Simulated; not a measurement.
`F[SiH2]C(Cl)Br` + `CC(C)(O)F` → `CC(O)(F)[SiH2]F` + `CC(Cl)Br`  (formal exchange of groups at the Si–C bond)

Program: an electronic-structure code. Geometries: PBE0-D4/def2-TZVP. ΔE: electronic, gas phase. CCSD(T)/CBS is the MP2 limit (def2-TZVPP, def2-QZVPP) plus CCSD(T) − MP2 in def2-TZVPP, frozen cores. Functionals use def2-TZVPP. B3LYP here is the variant with VWN-RPA as its local correlation; programs differ in this. For Br outer-core shells are correlated without core-valence functions, which leaves a few kJ/mol of doubt a bond. Scalar relativity is left out up to krypton. One conformer a species, not always the lowest.

| level | ΔE (kcal/mol) | difference from CCSD(T)/CBS |
| --- | --- | --- |
| PBE-D4 | 6.6 | -1.7 |
| r2SCAN-D4 | 7.8 | -0.5 |
| PBE0-D4 | 7.6 | -0.7 |
| B3LYP-D4 | 6.8 | -1.5 |
| ωB97X-V | 7.4 | -0.9 |
| ωB97M-V | 7.8 | -0.5 |
| B2PLYP | 7.4 | -0.9 |
| PBE | 6.5 | -1.8 |
| r2SCAN | 7.8 | -0.5 |
| PBE0 | 7.5 | -0.8 |
| B3LYP | 6.7 | -1.6 |
| HF/def2-TZVPP | 8.3 | 0.0 |
| MP2/def2-TZVPP | 8.3 | 0.0 |
| SCS-MP2/def2-TZVPP | 8.0 | -0.3 |
| CCSD/def2-TZVPP | 8.2 | -0.1 |
| CCSD(T)/def2-TZVPP | 8.2 | -0.1 |
| HF/def2-QZVPP | 8.3 | 0.0 |
| MP2/def2-QZVPP | 8.4 | 0.1 |
| SCS-MP2/def2-QZVPP | 8.1 | -0.2 |
| HF/CBS(def2) | 8.3 | 0.0 |
| MP2/CBS(def2) | 8.4 | 0.1 |
| CCSD/CBS(def2) | 8.3 | 0.0 |
| CCSD(T)/CBS | 8.3 | 0 |

Largest T1 diagnostic among the species: 0.012.

From PBE to PBE0 (25 % exact exchange), in def2-TZVPP and without D4, ΔE moves by +1.0 kcal/mol.

CCSD(T)/CBS has its own doubt, a few kJ/mol and more with outer-core shells, so smaller differences from it don't rank the levels.

Wall-clock times of runs on species here (8 to 12 atoms): PBE-D4/def2-TZVPP single point (4 runs), 2 to 2.7 s each; r2SCAN-D4/def2-TZVPP single point (4 runs), 4.2 to 6 s each; MP2/def2-QZVPP single point (4 runs), 16 to 35 s each; CCSD(T)/def2-TZVPP single point (4 runs), 90 s to 6.9 min each. They ran on 4 threads of Arm Neoverse V1 or Arm Neoverse V2 (where recorded). Some hosts were shared, and the program was a development build.
